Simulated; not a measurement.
Results of a calculation; reference values are marked as such.
Q: The oganesson ion Og29+ is in [Hg] 5f(5/2: 6, 7/2: 3). Code: a radial shooting solver on a logarithmic mesh with Libxc functionals. Model: Dirac Kohn-Sham, BLYP, spin-unpolarised, spherical densities, finite nucleus; Fermi nuclear charge, rms radius of each element as measured or else 0.836 A^(1/3) + 0.57 fm. Sub-shells are occupied by j as written (lower j first in brackets). One electron is removed from 6s1/2, 5f7/2, 5f5/2, 5d5/2 in turn, with full relaxation. Which removal costs least, and what does each cost?

A: 5f7/2 847.00 eV; 5f5/2 859.40 eV; 6s1/2 873.35 eV; 5d5/2 1082.5 eV. The 5f7/2 electron leaves first.

Time and hardware: 5 timed runs behind this needed 0.13 to 0.14 s of wall time each (median 0.14 s), on one thread (processor not recorded).
